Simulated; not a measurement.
Pa68+, 23 electrons, occupied as [Ar] 3d5 (the NIST ground configuration).

Method: Dirac Kohn-Sham, LDA (Slater exchange, Perdew-Wang correlation), spin-unpolarised, spherical densities, finite nucleus; open shells fill j = l - 1/2 first; Fermi nuclear charge, rms radius 5.6995 fm; computed with a radial shooting solver on a logarithmic mesh with Libxc functionals.

Energy parts (eV):
total: -609354.47
kinetic: 764482.35
electron-nucleus: -1441139.15
Hartree: 74443.94
exchange-correlation: -7141.61

Orbitals (lengths in bohr, moments of r in powers of bohr; r(90%) holds 90 % of the orbital's charge):
1s1/2: occ. 2; eigenvalue (eV) -117659.4; r(90%) 0.0257
2s1/2: occ. 2; eigenvalue (eV) -25920.38; r(90%) 0.0904
2p1/2: occ. 2; eigenvalue (eV) -25229.81; r(90%) 0.0783
2p3/2: occ. 4; eigenvalue (eV) -21572.22; r(90%) 0.0914
3s1/2: occ. 2; eigenvalue (eV) -9778.370; r(90%) 0.212
3p1/2: occ. 2; eigenvalue (eV) -9492.254; r(90%) 0.203
3p3/2: occ. 4; eigenvalue (eV) -8565.730; r(90%) 0.224
3d3/2: occ. 4; eigenvalue (eV) -8150.740; r(90%) 0.198
3d5/2: occ. 1; eigenvalue (eV) -7953.148; r(90%) 0.203
4s1/2: occ. 0; eigenvalue (eV) -5026.008; r(90%) 0.392
4p1/2: occ. 0; eigenvalue (eV) -4901.206; r(90%) 0.387
4p3/2: occ. 0; eigenvalue (eV) -4552.896; r(90%) 0.416
4d3/2: occ. 0; eigenvalue (eV) -4378.452; r(90%) 0.398
4d5/2: occ. 0; eigenvalue (eV) -4302.099; r(90%) 0.406
4f5/2: occ. 0; eigenvalue (eV) -4131.672; r(90%) 0.359
4f7/2: occ. 0; eigenvalue (eV) -4103.756; r(90%) 0.363

The highest occupied level is 3d5/2 at -7953.1 eV. The density falls to 0.001 e/bohr^3 at r = 0.49 bohr. Summed over all electrons, <r^2> = 0.3216 bohr^2, which gives a Langevin (diamagnetic) susceptibility term of -0.255 x 10^-6 cm^3/mol. The electron density at the nucleus is 5.654e+06 e/bohr^3.

Run time: the run behind this took 0.09 s of wall time on one thread (processor not recorded).
